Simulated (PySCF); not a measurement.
Here is a job for PySCF.
```python
from pyscf import gto, scf, dft

mol = gto.M(
    atom='''
Si   -0.13790798   -0.01965152   -0.05365186
Cl    1.87086248    0.04076391    0.08945190
H    -0.53291652   -0.93169756   -1.03903818
H    -0.64408130    1.30832764   -0.35764346
H    -0.59623331   -0.38792300    1.33164912
''',
    basis='6-31g',
    spin=2,
    verbose=3,
)

mf = dft.UKS(mol)
mf.xc = 'tpss'
mf.kernel()
g = mf.nuc_grad_method()
grad = g.kernel()
```

Task: What HOMO energy does TPSS/6-31G, gradient in PySCF give?

Result: -1.51 eV

Task: What Mulliken (on the basis functions themselves) charges in atom order does TPSS/6-31G, gradient give?

Result: Si1 -0.25, Cl2 0.19, H3 -0.01, H4 0.03, H5 0.03

Task: What dipole moment does TPSS/6-31G, gradient give?

Result: 1.00 D

Task: Predict the number of basis functions from TPSS/6-31G, gradient.

Result: 32

Task: What total energy does TPSS/6-31G, gradient give?

Result: -751.2186 Eh

These values belong to the triplet set by `spin=2`, an excited state of chlorosilane, whose ground state is a closed-shell singlet. The HOMO is the highest occupied spin-up level, and the lowest empty spin-down level lies below it. The SCF solution isn't shown to be the lowest triplet.
